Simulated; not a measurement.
Reactions of C2H7AlBF, SMILES `CB[CH](F)[AlH2]`.

Isolated molecules relaxed with PBE0-D4/def2-TZVP; ΔE leaves out vibrations. CCSD(T)/CBS is the MP2 limit (def2-TZVPP, def2-QZVPP) plus CCSD(T) − MP2 in def2-TZVPP, frozen cores. This one scheme is used for every species. Functionals use def2-TZVPP. B3LYP here is the variant with VWN-RPA as its local correlation; programs differ in this. For Ge outer-core shells are correlated without core-valence functions, which leaves a few kJ/mol of doubt a bond. Scalar relativity is left out up to krypton. Each species was taken in one conformer, which may not be the lowest.

```
                                                                 reaction  B3LYP-D4 (kcal/mol)  HF/CBS(def2) (kcal/mol)
    `CB[CH](F)[AlH2]` + `N[SiH2][SiH3]` → `N[SiH]([AlH2])[SiH3]` + `CBCF`                  0.9                     -7.7
                   `CB[CH](F)[AlH2]` + silanol → `O[SiH2][AlH2]` + `CBCF`                  1.9                     -8.2
   `CB[CH](F)[AlH2]` + `C[Si](O)(F)Cl` → `C[Si](F)(Cl)[O][AlH2]` + `CBCF`                -40.4                    -55.3
                       `CB[CH](F)[AlH2]` + `BBO` → `BB[O][AlH2]` + `CBCF`                -34.2                    -48.5
                     `CB[CH](F)[AlH2]` + `NBN` → `CBNBN` + `F[CH2][AlH2]`                -23.5                    -34.0
`CB[CH](F)[AlH2]` + `[SiH3][GeH3]` → `C[BH][GeH2][SiH3]` + `F[CH2][AlH2]`                  7.6                     -0.3
               `CB[CH](F)[AlH2]` + `CN(C)C` → `CN(C)[CH2][AlH2]` + `CBCF`                  4.4                     -4.7
       `CB[CH](F)[AlH2]` + `N[SiH](O)F` → `CBO[SiH](N)F` + `F[CH2][AlH2]`                -27.5                    -40.0
             `CB[CH](F)[AlH2]` + `C=C=CF` → `C=C=C(F)BC` + `F[CH2][AlH2]`                 -4.9                    -14.1
```

Give the CCSD(T)/CBS values in the same order. (Best estimate.)

The calculation gave: 2.7, 3.9, -38.3, -31.6, -21.9, 8.4, 6.1, -24.6, -2.2 kcal/mol.

Largest T1 diagnostic: 0.014, for `BB[O][AlH2]`.

Wall times of runs on species here (6 to 15 atoms): PBE0-D4/def2-TZVPP single point (21 runs), 0.8 to 7.5 s each on 2 to 4 threads, plus one NVIDIA H100 GPU for one of the runs; CCSD(T)/def2-QZVPP single point (2 runs), 13 to 20 s each on one NVIDIA H100 GPU, with 2 threads; PBE0-D4/def2-TZVP relaxation (21 runs), 3.3 s to 4.5 min each on 2 to 4 threads, plus one NVIDIA H100 GPU for one of the runs; PBE0-D4/def2-TZVP vibrational analysis (14 runs), 22 s to 5.3 min each on 2 to 4 threads. They ran on various AMD EPYC, Arm Neoverse and Intel Xeon processors (where recorded). Some hosts and some GPUs were shared, so the times are rough. The program was a development build.
